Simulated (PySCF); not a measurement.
Several orderings of computed values.

Species are written as SMILES; each is one conformer at its optimised geometry, gas phase, non-relativistic unless stated. Electronic properties by PySCF.

Dipoles, sizes and rotational constants follow the conformer. The torsions of the flexible species, by atom-mapped SMILES:
- `[CH3:1][SiH2:2][C:3]([F:4])([F:5])[F:6]`: C1–Si2–C3–F4 -60°
- `[CH3:1][P:2]([CH3:3])(=[S:4])[CH:5]1[CH2:6][CH2:7]1`: C1–P2–C5–C6 46°
- `[CH2:1]=[CH:2][c:3]1[cH:4][cH:5][n:6][n:7][n:8]1`: C1–C2–C3–C4 180°
- `[CH3:1][CH2:2][C:3]([CH3:4])([CH3:5])[Cl:6]`: C1–C2–C3–C4 56°
- `[CH3:1][CH2:2][P@H:3](=[S:4])[CH:5]1[CH2:6][CH2:7]1`: C1–C2–P3–S4 56°, C2–P3–C5–C6 169°
- `[CH3:1][O:2][SiH2:3][C:4]#[C:5][SiH3:6]`: C1–O2–Si3–C4 -57°
- `[F:1][C:2]([F:3])([F:4])[CH2:5][N:6]([SiH3:7])[SiH3:8]`: F1–C2–C5–N6 -60°, C2–C5–N6–Si7 -82°
- `[CH2:1]=[C:2]1[CH:3]=[C:4]1[C:5]([CH3:6])=[O:7]`: C3–C4–C5–C6 174°
- `[CH3:1][SiH2:2][Si@H:3]([NH2:4])[C:5]([F:6])([F:7])[F:8]`: C1–Si2–Si3–N4 49°, Si2–Si3–C5–F6 43°, H–N4–Si3–Si2 61°, H–N4–Si3–Si2 -153°
- `[CH3:1][CH:2]([CH3:3])[C@@H:4]1[CH2:5][P@H:6]1=[S:7]`: C1–C2–C4–C5 157°
- `[CH3:1][C:2](=[O:3])[c:4]1[n:5][nH:6][n:7][c:8]1[SiH3:9]`: C1–C2–C4–N5 0°

The conformers of `OCCCOCF` aren't listed.

Question: Rank by lowest triplet excitation (Tamm–Dancoff), highest first (TDA PBE0/def2-SVPD at GFN2-xTB geometries).
A. `C=Cc1ccnnn1`
B. `[SiH2](C)C(F)(F)F`
C. `CCC(C)(C)Cl`
D. `C(OCF)CCO`
E. `CP(C)(=S)C1CC1`

Answer: B (7.65 eV), D (7.04 eV), C (6.60 eV), E (5.46 eV), A (2.48 eV).

Q: By how much do the two ends of that ranking differ?

A: By 5.17 eV, between `C[SiH2]C(F)(F)F` and `C=Cc1ccnnn1`.

Question: Rank by HOMO energy, highest first (PBE0/def2-SVPD at GFN2-xTB geometries).
A. `C=Cc1ccnnn1`
B. `C[SiH2]C(F)(F)F`
C. `C#Cc1ccpc(Cl)c1`
D. `OCCCOCF`
E. `CCC(C)(C)Cl`
F. `C1C([P@H](CC)=S)C1`
G. `CO[SiH2]C#C[SiH3]`

Answer: F (-6.56 eV), A (-6.93 eV), C (-7.03 eV), D (-7.74 eV), G (-8.13 eV), E (-8.24 eV), B (-9.35 eV).

Question: Rank by dipole moment, highest first (PBE0/def2-SVPD at GFN2-xTB geometries).
A. `CCC(C)(C)Cl`
B. `CC[P@H](=S)C1CC1`
C. `C[SiH2]C(F)(F)F`
D. `CO[SiH2]C#C[SiH3]`
E. `C=Cc1ccnnn1`
F. `C=C1C=C1C(C)=O`
G. `C[SiH2][Si@H](N)C(F)(F)F`
H. `N(CC(F)(F)F)([SiH3])[SiH3]`

Answer: E (4.97 D), B (4.36 D), G (3.21 D), C (3.05 D), A (2.23 D), H (1.85 D), F (1.57 D), D (1.18 D).

Question: Rank by smallest rotational constant, lowest first (GFN2-xTB).
A. `C[SiH2]C(F)(F)F`
B. `CC(C)[C@@H]1C[P@H]1=S`
C. `C(c1cc(pcc1)Cl)#C`
D. `CC[P@H](=S)C1CC1`
E. `C=Cc1ccnnn1`

Answer: C (0.594 GHz), B (0.802 GHz), D (1.143 GHz), E (1.305 GHz), A (1.806 GHz).

Question: Rank by electronic spatial extent ⟨r²⟩ about the centre of nuclear charge, lowest first (PBE0/def2-SVPD at GFN2-xTB geometries).
A. `CC[P@H](=S)C1CC1`
B. `CC(C1C(C=1)=C)=O`
C. `C[SiH2]C(F)(F)F`
D. `CC(C)[C@@H]1C[P@H]1=S`

Answer: C (728 bohr²), B (821 bohr²), A (1184 bohr²), D (1470 bohr²).

Question: Rank by lowest singlet excitation, highest first (TDDFT PBE0/def2-SVPD at GFN2-xTB geometries).
A. `C[SiH2]C(F)(F)F`
B. `n1[nH]nc(C(=O)C)c1[SiH3]`
C. `CO[SiH2]C#C[SiH3]`
D. `S=[P@H](C1CC1)CC`
E. `CC(C)[C@@H]1C[P@H]1=S`
F. `C1CC1P(=S)(C)C`
G. `FC(F)(F)CN([SiH3])[SiH3]`

Answer: A (8.33 eV), G (5.99 eV), D (5.85 eV), F (5.74 eV), C (5.49 eV), E (4.96 eV), B (4.04 eV).

Q: Give the two extremes of that set as wavelengths.

A: `CC(=O)c1n[nH]nc1[SiH3]`: 307 nm; `C[SiH2]C(F)(F)F`: 149 nm.

Cost: 13 timed runs behind this (TDDFT PBE0/def2-SVPD; inputs of 11 to 18 atoms) needed 18 to 92 s of wall time each (median 44 s), on one thread of various AMD EPYC, Arm Neoverse and Intel Xeon processors (where recorded). Some hosts were shared with other jobs, which can slow a run.
